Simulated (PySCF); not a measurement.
# Proton affinity (−ΔH): calculation against experiment

Level of theory: ωB97X-D3(BJ)/def2-TZVP single points in PySCF, grid level 2; every species was optimised with PBE0-D3(BJ)/def2-SVP. ωB97X-D3(BJ) is ωB97X-V with D3(BJ) in place of VV10. Thermal corrections: PBE0-D3(BJ)/def2-SVP frequencies, unscaled, ideal gas at 298.15 K and 1 bar, quasi-RRHO entropy.

| molecule | computed / kJ/mol | measured / kJ/mol | difference |
| --- | --- | --- | --- |
| `Cl` (HCl) | 568 | 557 | 11 |
| isocyanic acid, `N=C=O` (CHNO) | 732 | 753 | -20 |
| methanethial, `C=S` (CH2S) | 782 | 760 | 23 |
| allene, `C=C=C` (C3H4) | 785 | 775 | 9 |
| butyronitrile, `CCCC#N` (C4H7N) | 812 | 798 | 14 |
| oxetane, `C1COC1` (C3H6O) | 825 | 801 | 24 |
| `CSC1CCCCC1` (C7H14S) | 881 | 864 | 17 |
| trimethylphosphine oxide, `CP(C)(C)=O` (C3H9OP) | 938 | 910 | 28 |
| ethylenediamine, `NCCN` (C2H8N2) | 965 | 952 | 13 |

Measured values: NIST Chemistry WebBook, evaluated or the median of agreeing entries. Evaluated proton affinities, basicities and acidities carry uncertainties of about 8 kJ/mol, some more. Mean signed difference 13.2 kJ/mol, mean absolute 17.7 kJ/mol, over these rows.

trimethylphosphine oxide: the gap is larger than usual, and may come from another state, site, conformer or species, from the functional or basis, or from an outlying measurement.

Problem. What do calculation and experiment give for `CC(=O)C(F)(F)F` (C3H3F3O)?

Solution. Computed 739 kJ/mol, measured 724 kJ/mol.

Differences come from unrounded values, so a last digit can differ from that of the printed terms.

Timing: 10 timed runs behind this (inputs of 2 to 22 atoms) took 4.8 s to 25 min of wall time each (median 4.5 min), on one thread of various AMD EPYC, Arm Neoverse and Intel Xeon processors. The hosts were shared with other jobs, which can slow a run.
